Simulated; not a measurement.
CH4BCl3, singlet: a nudged elastic band.

in.yaml

```yaml
crystal:
  periodic: [false, false, false]
  atoms:
    - {symbol: B, position_ang: [-0.786567, -0.466459, 0.131310]}
    - {symbol: C, position_ang: [-0.684978, 1.038518, -0.215415]}
    - {symbol: Cl, position_ang: [-0.391074, -1.691990, -1.075097]}
    - {symbol: Cl, position_ang: [-1.241624, -1.030554, 1.718248]}
    - {symbol: H, position_ang: [2.087519, -1.415895, -0.175150]}
    - {symbol: Cl, position_ang: [2.871474, -0.672195, 0.516302]}
    - {symbol: H, position_ang: [-0.957116, 1.243397, -1.252411]}
    - {symbol: H, position_ang: [0.369112, 1.326422, -0.105304]}
    - {symbol: H, position_ang: [-1.266647, 1.668756, 0.457516]}
basis:
  gaussian: {orbitals: STO-3G}
hamiltonian: {xc: r2scan, dispersion: d4}
neb:
  images: 5
  climbing: true
  max_iterations: 25
  initial_path: idpp
  optimiser: lbfgs
  final_atoms:
    - {symbol: B, position_ang: [-0.166375, -1.979577, 0.513878]}
    - {symbol: C, position_ang: [0.132391, 1.584134, -0.411370]}
    - {symbol: Cl, position_ang: [-0.803853, -2.278788, -1.073650]}
    - {symbol: Cl, position_ang: [-1.228723, -1.501649, 1.801993]}
    - {symbol: H, position_ang: [0.936214, 0.916438, -0.101448]}
    - {symbol: Cl, position_ang: [1.534851, -2.165167, 0.815409]}
    - {symbol: H, position_ang: [-0.818234, 1.051670, -0.398179]}
    - {symbol: H, position_ang: [0.331451, 1.943276, -1.420511]}
    - {symbol: H, position_ang: [0.082378, 2.429662, 0.273878]}
```

Command:

```bash
dft run in.yaml --threads 4 --pin off --events-out ev --progress --plain --max-ram 9574MiB
```

Output of the program:

```
Functional definition: r2SCAN
  name "r2SCAN"
  cite "Furness, Kaplan, Ning, Perdew & Sun, J. Phys. Chem. Lett. 11, 8208 (2020) doi:10.1021/acs.jpclett.0c02405"
  cite "Furness, Kaplan, Ning, Perdew & Sun, J. Phys. Chem. Lett. 11, 9248 (2020) doi:10.1021/acs.jpclett.0c03077"
  parent r2scan
  parameter k0 = 0.174
  parameter k1 = 0.065
  parameter a1 = 4.9479
  exchange = r2scan_x(k0 = k0, k1 = k1, a1 = a1)
  correlation = r2scan_c
539 factors; integrals over basis functions are off by at most 1.5e-5 eV
mean field evaluation 1: about -38914.8995 eV, gradient 2.1e1 eV
mean field evaluation 2: about -38913.3514 eV, gradient 3.2e1 eV
mean field evaluation 4: about -38916.6996 eV, gradient 4.7e-1 eV
mean field evaluation 8: about -38916.6482 eV, gradient 7.1e-3 eV
mean field -38916.64817220 eV, -1430.1604416768 hartree, gradient 2.6e-5 eV, S^2 0.000000; 0 other end points of the search recorded, 0 dependent functions left out
the calculation of the forces begins
reference -38916.64817750 eV, -1430.1604418717 hartree; 33, 33 occupied and 8, 8 virtual orbitals, 539 factors
555 factors; integrals over basis functions are off by at most 2.3e-5 eV
mean field evaluation 16: about -38917.9063 eV, gradient 4.7e-1 eV
mean field -38917.85213510 eV, -1430.2046864973 hartree, gradient 9.0e-5 eV, S^2 0.000000; 0 other end points of the search recorded, 0 dependent functions left out
the calculation of the forces begins
reference -38917.85214057 eV, -1430.2046866981 hartree; 33, 33 occupied and 8, 8 virtual orbitals, 555 factors
WARN: NEB end point (image 0): max|allowed force component| = 1.443e0 eV/Å (the criterion of neb.relax_end_points is 1.000e-2). That is over neb.f_tol: it is no minimum, so the barrier can be far off. Relax it first
WARN: NEB end point (image 6): max|allowed force component| = 1.218e0 eV/Å (the criterion of neb.relax_end_points is 1.000e-2). That is over neb.f_tol: it is no minimum, so the barrier can be far off. Relax it first
540 factors; integrals over basis functions are off by at most 2.0e-5 eV
mean field evaluation 32: about -38914.9211 eV, gradient 2.1e-2 eV
mean field -38914.92112946 eV, -1430.0969740269 hartree, gradient 2.3e-5 eV, S^2 0.000000; 0 other end points of the search recorded, 0 dependent functions left out
the calculation of the forces begins
reference -38914.92113480 eV, -1430.0969742231 hartree; 33, 33 occupied and 8, 8 virtual orbitals, 540 factors
542 factors; integrals over basis functions are off by at most 1.9e-5 eV
mean field -38911.21195729 eV, -1429.9606644637 hartree, gradient 9.7e-6 eV, S^2 0.000000; 0 other end points of the search recorded, 0 dependent functions left out
the calculation of the forces begins
reference -38911.21196275 eV, -1429.9606646644 hartree; 33, 33 occupied and 8, 8 virtual orbitals, 542 factors
544 factors; integrals over basis functions are off by at most 4.0e-5 eV
mean field evaluation 64: about -38908.2467 eV, gradient 2.2e-1 eV
mean field -38908.15759062 eV, -1429.8484185588 hartree, gradient 5.2e-5 eV, S^2 0.000000; 0 other end points of the search recorded, 0 dependent functions left out
the calculation of the forces begins
reference -38908.15759607 eV, -1429.8484187592 hartree; 33, 33 occupied and 8, 8 virtual orbitals, 544 factors
549 factors; integrals over basis functions are off by at most 2.9e-5 eV
mean field -38909.03484660 eV, -1429.8806571213 hartree, gradient 2.7e-5 eV, S^2 0.000000; 0 other end points of the search recorded, 0 dependent functions left out
the calculation of the forces begins
reference -38909.03485203 eV, -1429.8806573210 hartree; 33, 33 occupied and 8, 8 virtual orbitals, 549 factors
554 factors; integrals over basis functions are off by at most 1.8e-5 eV
mean field evaluation 96: about -38914.4934 eV, gradient 3.2e0 eV
mean field -38914.46150853 eV, -1430.0800832690 hartree, gradient 3.0e-5 eV, S^2 0.000000; 0 other end points of the search recorded, 0 dependent functions left out
the calculation of the forces begins
reference -38914.46151403 eV, -1430.0800834712 hartree; 33, 33 occupied and 8, 8 virtual orbitals, 554 factors
NEB iter   1: max|band force component| = 5.812e0 eV/Å  barrier→ = 8.4833 eV  barrier← = 9.6850 eV  Δτ_max = 0.0905 Å  (170 SCF iters)
NEB iter   2: max|band force component| = 5.024e0 eV/Å  barrier→ = 7.6097 eV  barrier← = 8.8114 eV  Δτ_max = 0.2000 Å  (135 SCF iters)
NEB iter   3: max|band force component| = 5.064e0 eV/Å  barrier→ = 5.6047 eV  barrier← = 6.8064 eV  Δτ_max = 0.0791 Å  (138 SCF iters)
NEB iter   4: max|band force component| = 3.256e0 eV/Å  barrier→ = 5.0075 eV  barrier← = 6.2092 eV  Δτ_max = 0.1688 Å  (130 SCF iters)
NEB iter   5: max|band force component| = 2.994e0 eV/Å  barrier→ = 3.8663 eV  barrier← = 5.0680 eV  Δτ_max = 0.2000 Å  (125 SCF iters)
NEB iter   6: max|band force component| = 4.074e0 eV/Å  barrier→ = 2.6219 eV  barrier← = 3.8236 eV  Δτ_max = 0.0632 Å  (122 SCF iters)
NEB iter   7: max|band force component| = 2.670e0 eV/Å  barrier→ = 2.2899 eV  barrier← = 3.4915 eV  Δτ_max = 0.1271 Å  (124 SCF iters)
NEB iter   8: max|band force component| = 6.730e0 eV/Å  barrier→ = 1.5851 eV  barrier← = 2.7867 eV  Δτ_max = 0.1052 Å  (123 SCF iters)
NEB iter   9: max|band force component| = 1.569e0 eV/Å  barrier→ = 1.4407 eV  barrier← = 2.6424 eV  Δτ_max = 0.0220 Å  (128 SCF iters)
NEB iter  10: max|band force component| = 1.456e0 eV/Å  barrier→ = 1.3478 eV  barrier← = 2.5495 eV  Δτ_max = 0.2000 Å  (115 SCF iters)
NEB iter  11: max|band force component| = 1.939e0 eV/Å  barrier→ = 0.8738 eV  barrier← = 2.0754 eV  Δτ_max = 0.0382 Å  (122 SCF iters)
NEB iter  12: max|band force component| = 8.636e-1 eV/Å  barrier→ = 0.8192 eV  barrier← = 2.0209 eV  Δτ_max = 0.0158 Å  (119 SCF iters)
NEB iter  13: max|band force component| = 6.125e-1 eV/Å  barrier→ = 0.7931 eV  barrier← = 1.9948 eV  Δτ_max = 0.0651 Å  (107 SCF iters)
NEB iter  14: max|band force component| = 5.621e-1 eV/Å  barrier→ = 0.7064 eV  barrier← = 1.9081 eV  Δτ_max = 0.0774 Å  (122 SCF iters)
NEB iter  15: max|band force component| = 1.189e0 eV/Å  barrier→ = 0.6466 eV  barrier← = 1.8483 eV  Δτ_max = 0.0203 Å  (123 SCF iters)
NEB iter  16: max|band force component| = 5.573e-1 eV/Å  barrier→ = 0.6451 eV  barrier← = 1.8468 eV  Δτ_max = 0.0161 Å  (116 SCF iters)
NEB iter  17: max|band force component| = 5.368e-1 eV/Å  barrier→ = 0.6475 eV  barrier← = 1.8492 eV  Δτ_max = 0.0970 Å  (110 SCF iters)
NEB iter  18: max|band force component| = 1.002e0 eV/Å  barrier→ = 0.6766 eV  barrier← = 1.8783 eV  Δτ_max = 0.0180 Å  (123 SCF iters)
NEB iter  19: max|band force component| = 6.232e-1 eV/Å  barrier→ = 0.6687 eV  barrier← = 1.8703 eV  Δτ_max = 0.0068 Å  (99 SCF iters)
NEB iter  20: max|band force component| = 5.524e-1 eV/Å  barrier→ = 0.6631 eV  barrier← = 1.8647 eV  Δτ_max = 0.0822 Å  (88 SCF iters)
NEB iter  21: max|band force component| = 8.773e-1 eV/Å  barrier→ = 0.6404 eV  barrier← = 1.8420 eV  Δτ_max = 0.0149 Å  (121 SCF iters)
NEB iter  22: max|band force component| = 8.988e-1 eV/Å  barrier→ = 0.6396 eV  barrier← = 1.8412 eV  CI = image 3  Δτ_max = 0.0170 Å  (107 SCF iters)
NEB iter  23: max|band force component| = 9.281e-1 eV/Å  barrier→ = 0.6599 eV  barrier← = 1.8615 eV  CI = image 3  Δτ_max = 0.0172 Å  (98 SCF iters)
NEB iter  24: max|band force component| = 9.567e-1 eV/Å  barrier→ = 0.6829 eV  barrier← = 1.8846 eV  CI = image 3  Δτ_max = 0.0174 Å  (94 SCF iters)
NEB iter  25: max|band force component| = 9.898e-1 eV/Å  barrier→ = 0.7082 eV  barrier← = 1.9099 eV  CI = image 3  Δτ_max = 0.0177 Å  (97 SCF iters)
Error: NEB band did not converge after 25 iterations: max|band force component| = 9.90e-1 eV/Å (threshold 5.0e-2); raise `neb.max_iterations` in a new run, which can start from the last band evaluated (`neb.initial_path`, with `crystal.atoms` and `neb.final_atoms` set to its first and last images), add images, or start from endpoints closer to local minima. Where this run's directory can be resumed (`checkpoint.write`), a resume goes on for up to `neb.max_iterations` more; to start a new run from the last band, take its images' positions from the `neb_iteration` event of iteration 25 (`data.images[].positions_ang`), in the event stream of the run that computed that iteration (not this run's, if it was resumed behind it). With `checkpoint.write`, `steps/00-neb/state/checkpoint.json` in the run directory holds the last saved band, under `neb.evaluated.images[].positions_ang` (a band under a hybrid functional on support functions is neither saved nor resumed: `neb.initial_path` says where its path is): check the last entry of `neb.iterations` there, which is earlier than 25 if that iteration was not saved or its write failed. If the band's step has no `state` directory and holds `state.next`, a write was cut short, and the file is under `state.next` instead (behind a loss of power it can be under `state.prev`)
a run's events are kept only if it was started with --events-out <file>, and are in that file

[the SCF lines of later steps are left out]
```

The lines “mean field evaluation” count trial sets of orbitals through the whole run, from several starts and some on an approximate energy, so they need not fall steadily or lie above the final value.

The run took about 82 s on 4 CPU threads of an Intel Xeon Platinum 8488C (shared host).


The run did not converge within its limit.